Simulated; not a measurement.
`[CH3][Ga-]([CH3])([OH])[SeH2+]`. Charge 0, multiplicity 1.

```xyz
14

C     0.407    0.343    2.077
Ga   -0.162   -0.405    0.351
C     0.976   -1.137   -1.089
O    -1.916   -0.901    0.338
Se   -0.984    2.076   -0.834
H     0.776   -0.452    2.730
H     1.211    1.073    1.960
H    -0.435    0.824    2.578
H     1.850   -0.506   -1.266
H     1.339   -2.131   -0.814
H     0.426   -1.233   -2.028
H    -2.141   -1.479   -0.393
H     0.177    2.548   -1.603
H    -1.525    1.381   -2.007
```

Task: List the harmonic frequencies (cm⁻¹, unscaled) at PBE0-D4/def2-TZVP. (An estimate is asked.)

Result: the program gave: 59, 73, 81, 92, 94, 98, 138, 160, 176, 303, 349, 356, 538, 593, 641, 671, 680, 730, 763, 818, 1057, 1222, 1224, 1448, 1450, 1453, 1456, 2444, 2470, 3045, 3050, 3126, 3130, 3136, 3145, 3908.

Task: Is this a minimum?

Result: Yes, all 36 modes are real.

Task: Give the ideal-gas thermochemistry at 298.15 K and 1 bar (rigid rotor, harmonic oscillator; point group C1, symmetry number 1).

Result: Zero-point energy 264.2 kJ/mol; H(298) − E = 297.1 kJ/mol; entropy 454.3 J/(mol·K), of which translation 174.8, rotation 122.3, vibration 157.2; G(298) − E = 161.6 kJ/mol. Modes under 100 cm⁻¹ are hindered rotations or soft bends, so the harmonic entropy is rough.

Task: And at 400, 500, 600, 800 and 1000 K?

Result: 
| T (K) | H − E (kJ/mol) | S (J/mol/K) | G − E (kJ/mol) |
| --- | --- | --- | --- |
| 400 | 314.6 | 504.6 | 112.7 |
| 500 | 333.7 | 547.3 | 60.1 |
| 600 | 354.5 | 585.1 | 3.4 |
| 800 | 399.9 | 650.2 | -120.3 |
| 1000 | 449.3 | 705.4 | -256.0 |

Task: Rotational constants (cm⁻¹)?

Result: 0.08874, 0.0334, 0.03203.

Wall times of runs on this molecule (14 atoms): PBE0-D4/def2-TZVP relaxation, 94 s; PBE0-D4/def2-TZVP vibrational analysis, 7 min. They ran on 4 threads of Arm Neoverse V2. The hosts were shared, and the program was a development build.
